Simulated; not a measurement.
Mulliken charges of `CO[SiH](Cl)Cl` from B3LYP/def2-TZVPP (PBE0-D4/def2-TZVP geometry).

| atom | x (Å) | y (Å) | z (Å) | charge (e) |
| --- | --- | --- | --- | --- |
| C1 | -0.672 | -0.122 | 1.219 | -0.126 |
| O2 | 0.526 | 0.260 | 0.570 | -0.353 |
| Si3 | 0.828 | 0.189 | -1.014 | 0.659 |
| Cl4 | 0.662 | -1.730 | -1.699 | -0.231 |
| Cl5 | -0.507 | 1.329 | -2.060 | -0.231 |
| H6 | -0.892 | -1.178 | 1.041 | 0.108 |
| H7 | -0.534 | 0.037 | 2.289 | 0.119 |
| H8 | -1.513 | 0.484 | 0.873 | 0.109 |
| H9 | 2.191 | 0.683 | -1.237 | -0.052 |

Task: By hand: the dipole of these point charges (1 e Å = 4.8032 D).

Result: Σ q r = (-0.030, 0.035, 0.390) e Å, of length 0.393 e Å = 1.89 D.

Task: How does the dipole of the full density compare? (Estimate.)

Result: the program gave: (-0.098, -0.006, 0.271) e Å, 1.38 D; the point charges give 1.37 times that, at 17° from its direction.

Point charges leave out the atoms' own dipoles, such as those of lone pairs, and Mulliken's split depends on the basis, so the two needn't agree.

B3LYP here is the variant with VWN-RPA as its local correlation; programs differ in this.

Wall-clock times of runs on this molecule (9 atoms): PBE0-D4/def2-TZVPP single point, 3.3 s; PBE0-D4/def2-TZVP relaxation, 27 s; PBE0-D4/def2-TZVP vibrational analysis, 2.3 min. They ran on 4 threads of Arm Neoverse V1. The hosts were shared, and the program was a development build.
